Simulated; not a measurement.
Question: Calculated with a radial shooting solver on a logarithmic mesh with Libxc functionals: scalar-relativistic Kohn-Sham, LDA (Slater exchange, VWN5 correlation), spin-polarised, spherical densities, finite nucleus; open shells are filled with parallel spins first (spin-orbit coupling, left out, can overturn this in heavy ions); Fermi nuclear charge, rms radius of each element as measured or else 0.836 A^(1/3) + 0.57 fm. Response by self-consistent Sternheimer equations with the Hartree and adiabatic LDA kernel, the relativistic mass of each level held fixed and spin-orbit coupling left out. For heavy and open-shell atoms this level of theory can miss by tens of per cent. Rank Tb3+, Md, Ra2+, N3+, Be+, Np+, Sr+, At+, Rh (NIST ground configurations) by static dipole polarisability, largest first.

Answer: Md 105.2, Sr+ 80.97, Np+ 64.61, Rh 51.31, At+ 24.36, Be+ 21.19, Ra2+ 13.76, Tb3+ 5.605, N3+ 2.102 bohr^3.

Run times: 9 timed runs behind this took 0.15 to 5.7 s of wall time each (median 1.6 s), on one thread (processor not recorded).
